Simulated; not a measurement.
Program: an electronic-structure code.

Input file:

```yaml
crystal:
  periodic: [false, false, false]
  atoms:
    - { symbol: Si, position_ang: [-0.146666, 0.268949, 0.063063] }
    - { symbol: "N", position_ang: [0.119656, -0.15933, 1.778837] }
    - { symbol: H, position_ang: [-0.730611, -0.35569, 2.322634] }
    - { symbol: H, position_ang: [0.694649, 0.502623, 2.315825] }
    - { symbol: H, position_ang: [1.20964, 0.418691, -0.554246] }
    - { symbol: H, position_ang: [-0.920619, 1.549583, -0.115554] }
    - { symbol: H, position_ang: [-0.915198, -0.863837, -0.544599] }
    - { symbol: Br, position_ang: [1.760539, -2.886099, 1.835248] }
    - { symbol: H, position_ang: [0.975809, -1.581591, 1.838593] }
basis:
  gaussian: { orbitals: def2-SVP }
hamiltonian:
  xc: pbe
neb:
  order_check: false
  images: 5
  f_tol: 0.2
  max_iterations: 8
  final_atoms:
    - { symbol: Si, position_ang: [0.47593771, -0.15133502, -0.3194917] }
    - { symbol: "N", position_ang: [-0.23791978, -0.43986183, 2.35824799] }
    - { symbol: H, position_ang: [-1.15192986, -0.0940282, 2.68359695] }
    - { symbol: H, position_ang: [0.47139192, 0.0141094, 2.95008063] }
    - { symbol: H, position_ang: [0.85174356, 0.01161769, -1.77419606] }
    - { symbol: H, position_ang: [0.35164812, 1.23097449, 0.24151162] }
    - { symbol: H, position_ang: [-0.78104198, -0.96374737, -0.29589118] }
    - { symbol: Br, position_ang: [2.26721393, -1.27515418, 0.49449337] }
    - { symbol: H, position_ang: [-0.19984463, -1.43927599, 2.60144939] }
  initial_path: idpp
  relax_end_points: true
```

Run as:

```bash
$ dft run input.yaml --threads 2 --pin off --max-ram 3072MiB --backend cpu --events-out ev --progress --plain --runs-dir out
```

Problem. What happens when this is run?

Solution. The program refused the input.

```
Error: invalid value for `basis.gaussian`: such a run doesn't read neb.relax_end_points; remove what it names
```

Run time: the PBE/def2-SVP path search behind this (9 atoms in its input) lasted 0.02 s of wall time on 2 threads of Arm Neoverse V1. The host was shared, so the time is rough. The program was a development build.
